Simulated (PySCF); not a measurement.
**From a computed spectrum to the compound**

A species of 9 atoms with charge 1 has these harmonic modes (PBE0, small Gaussian bases with core potentials, PySCF 2.14.0):

| cm⁻¹ | km/mol | symmetry |
| --- | --- | --- |
| 124 | 30.5 | b1 |
| 208 | 10.8 | a1 |
| 258 | 0.0 | a2 |
| 324 | 3.6 | b2 |
| 402 | 39.6 | b1 |
| 410 | 45.1 | a1 |
| 496 | 36.4 | b2 |
| 829 | 15.7 | b1 |
| 922 | 5.5 | a1 |
| 1032 | 4.7 | b1 |
| 1037 | 9.8 | a1 |
| 1061 | 0.0 | a2 |
| 1155 | 0.1 | b2 |
| 1356 | 168.7 | b2 |
| 1407 | 142.5 | a1 |
| 1500 | 94.8 | b2 |
| 1570 | 434.9 | b2 |
| 1700 | 508.5 | a1 |
| 3110 | 23.3 | a1 |
| 3111 | 15.2 | b2 |
| 3250 | 2.9 | a1 |

(1) Which species is it, and in which structure?

Results:

(1) [Yb(mal)]+ (singlet in the valence; each metal's 4f electrons, 14 of them, lie in its core potential, out of spins and levels):
```xyz
9

Yb    0.0000    0.0000   -0.7397
O     1.4095    0.0000    0.9653
O    -1.4095    0.0000    0.9653
C     1.2355    0.0000    2.2264
C    -1.2355    0.0000    2.2264
C     0.0000    0.0000    2.8838
H     2.1489    0.0000    2.8483
H    -2.1489    0.0000    2.8483
H     0.0000    0.0000    3.9745
```
Ideal gas at 298.15 K and 1 bar: S = 337.3 J/(mol K), Cp = 91.9 J/(mol K), H − H(0 K) = 18.3 kJ/mol (rigid rotor, harmonic modes, spin degeneracy alone, that of the 4f electrons in the core included). An lcecp potential fixes the number of 4f electrons, so in runs with it no electron can move into or out of that shell.
 The answer isn't unique; the calculation gave this one.

The PySCF run behind this (9 atoms in its input) took 2.2 min (wall time) on 2 threads of Intel Xeon Platinum 8488C (Sapphire Rapids). The host was shared with other jobs.
